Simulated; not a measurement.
Results of a calculation; reference values are marked as such.
Exchange energies: the exact (Fock) value of the Kohn-Sham orbitals and density-functional approximations, as 100 (|E| - |E exact|)/|E exact|, negative where the magnitude is too small. Species: Bk4+ [Rn] 5f7; Li [He] 2s1; Br2+ [Ar] 3d10 4s2 4p3; Sr [Kr] 5s2; B4+ 1s1. Code: a radial shooting solver on a logarithmic mesh with Libxc functionals. Model: non-relativistic Kohn-Sham, r2SCAN, spin-polarised, spherical densities, point nucleus; meta-GGA in the generalised Kohn-Sham scheme. Every spin shell is full or empty, so the densities are truly spherical. Functionals are evaluated on that one density, not self-consistently.

| functional | Bk4+ | Li | Br2+ | Sr | B4+ |
|---|---|---|---|---|---|
| exact (hartree) | -469.316 | -1.77731 | -89.0369 | -101.907 | -1.56052 |
| LDA | -3.52 | -13.58 | -5.59 | -5.45 | -14.21 |
| PBE | -0.36 | -1.21 | -0.39 | -0.43 | -2.06 |
| SOGGA | -1.69 | -5.79 | -2.54 | -2.52 | -6.53 |
| B86b | -0.04 | -0.29 | +0.10 | +0.04 | -1.11 |
| EV93 | -0.58 | +4.77 | +0.07 | -0.08 | +3.74 |
| APBE | +0.18 | +0.38 | +0.46 | +0.40 | -0.52 |
| revTPSS | -0.91 | +0.31 | -0.77 | -0.85 | +0.02 |
| MS2 | -0.69 | +0.56 | -0.39 | -0.46 | +0.03 |
| MVS | +0.03 | +0.12 | +0.07 | +0.03 | +0.02 |

Cost: 5 timed runs behind this needed 0.09 to 0.31 s of wall time each (median 0.27 s), on one thread (processor not recorded).
